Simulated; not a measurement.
Consider the formal hydrolysis of a Ga–C bond: `[OH][GaH][CH2]S` + H₂O → `[OH][GaH][OH]` + CH₃SH.

Isolated molecules relaxed with PBE0-D4/def2-TZVP; ΔE leaves out vibrations. CCSD(T)/CBS adds triple-zeta CCSD(T) − MP2 to the extrapolated MP2 energy (def2 sets, frozen cores). This one scheme is used for every species. Functionals use def2-TZVPP. B3LYP here is the variant with VWN-RPA as its local correlation; programs differ in this. HSE06 is defined as in plane-wave codes. For Ga outer-core shells are correlated without core-valence functions, which leaves a few kJ/mol of doubt a bond. Scalar relativity is left out up to krypton. Each species was taken in one conformer, which may not be the lowest.

```
             level  ΔE (kJ/mol)  difference from CCSD(T)/CBS
       LDA (SPW92)        -63.6                          3.8
            PBE-D4        -65.7                          1.7
         revPBE-D4        -65.1                          2.3
         r2SCAN-D4        -74.0                         -6.6
            B97M-V        -77.6                        -10.2
          B3LYP-D4        -74.5                         -7.1
        r2SCANh-D4        -73.5                         -6.1
        r2SCAN0-D4        -73.1                         -5.7
          HSE06-D4        -66.9                          0.5
          BHLYP-D4        -77.2                         -9.8
      CAM-B3LYP-D4        -80.3                        -12.9
           ωB97M-V        -73.1                         -5.7
            B2PLYP        -81.2                        -13.8
          PBE-QIDH        -72.9                         -5.5
               PBE        -70.8                         -3.4
            revPBE        -73.6                         -6.2
              BLYP        -83.5                        -16.1
            r2SCAN        -75.3                         -7.9
              PBE0        -71.6                         -4.2
             B3LYP        -82.8                        -15.4
           r2SCANh        -75.0                         -7.6
           r2SCAN0        -74.7                         -7.3
             HSE06        -71.3                         -3.9
             BHLYP        -85.9                        -18.5
         CAM-B3LYP        -85.2                        -17.8
           LC-ωPBE        -77.9                        -10.5
       HF/def2-SVP        -95.6                        -28.2
      MP2/def2-SVP        -85.2                        -17.8
     CCSD/def2-SVP        -85.9                        -18.5
  CCSD(T)/def2-SVP        -83.8                        -16.4
     HF/def2-TZVPP        -95.8                        -28.4
    MP2/def2-TZVPP        -72.8                         -5.4
SCS-MP2/def2-TZVPP        -79.0                        -11.6
CCSD(T)/def2-TZVPP        -73.2                         -5.8
     HF/def2-QZVPP        -97.0                        -29.6
    MP2/def2-QZVPP        -69.8                         -2.4
SCS-MP2/def2-QZVPP        -76.6                         -9.2
      HF/CBS(def2)        -97.2                        -29.8
     MP2/CBS(def2)        -66.9                          0.5
    CCSD/CBS(def2)        -70.4                         -3.0
       CCSD(T)/CBS        -67.4                            0
```

Largest T1 diagnostic among the species: 0.015.

In def2-TZVPP, CCSD(T) changes the Hartree–Fock value by +22.6 kJ/mol (the triples alone add +3.0 kJ/mol) and MP2 changes it by +23.0 kJ/mol. At CCSD(T), def2-SVP lies −16.4 kJ/mol from the extrapolated value and def2-TZVPP −5.8 kJ/mol. The D4 term adds +8.3 kJ/mol with B3LYP and +4.6 kJ/mol with PBE0; it sums over pairs of atoms, weighted by their polarisabilities, and B3LYP, whose exchange is more repulsive, gets the larger term.

CCSD(T)/CBS has its own doubt, a few kJ/mol and more with outer-core shells, so smaller differences from it don't rank the levels.

Wall times of runs on species here (3 to 9 atoms): revPBE-D4/def2-TZVPP single point (4 runs), 0.2 to 2 s each on 2 to 4 threads; PBE0-D4/def2-TZVPP single point (4 runs), 0.2 to 3.3 s each on 2 to 4 threads; LC-wPBE/def2-TZVPP single point (3 runs), 0.4 to 2.7 s each on 4 threads; r2SCANh-D4/def2-TZVPP single point (4 runs), 0.4 to 4.9 s each on 2 to 4 threads; CCSD(T)/def2-QZVPP single point (2 runs), 1.4 to 14 s each on 2 to 4 threads; PBE0-D4/def2-TZVP vibrational analysis (4 runs), 0.8 s to 2.1 min each on 2 to 4 threads. They ran on various AMD EPYC, Arm Neoverse and Intel Xeon processors (where recorded). Some hosts were shared, so the times are rough. The program was a development build.
